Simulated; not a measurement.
Kinetic energies: the exact non-interacting value of the Kohn-Sham orbitals and orbital-free approximations, as 100 (|E| - |E exact|)/|E exact|, negative where the magnitude is too small. Species: Re [Xe] 4f14 5d5 6s2; K [Ar] 4s1; Ra+ [Rn] 7s1; Lr3+ [Rn] 5f14; Fr [Rn] 7s1. Calculated with a radial shooting solver on a logarithmic mesh with Libxc functionals: non-relativistic Kohn-Sham, exchange-only PBE, spin-polarised, spherical densities, point nucleus. Every spin shell is full or empty, so the densities are truly spherical. Functionals are evaluated on that one density, not self-consistently.

functional            Re        K      Ra+     Lr3+       Fr
exact (hartree)  15783.7  598.980  23092.6  33555.0  22474.3
Thomas-Fermi       -4.75    -6.99    -4.46    -4.24    -4.48
TF + vW           +31.46   +50.52   +29.82   +28.26   +29.93
TF + vW/9          -0.73    -0.60    -0.65    -0.63    -0.65
LC94               -0.02    +0.13    +0.04    +0.04    +0.04
APBEK              +0.01    +0.25    +0.06    +0.06    +0.06
revAPBEK           +0.16    +0.57    +0.19    +0.18    +0.19
Perdew 92          -0.72    -0.59    -0.64    -0.62    -0.65
Thakkar            -0.79    -0.15    -0.79    -0.84    -0.79
Pearson            -0.89    -1.41    -0.79    -0.76    -0.80
DePristo-Kress     -0.23    +0.05    -0.19    -0.19    -0.18
Ernzerhof          -0.51    -0.06    -0.45    -0.45    -0.45

Timing: 5 timed runs behind this needed 0.2 to 0.48 s of wall time each (median 0.44 s), on one thread (processor not recorded).
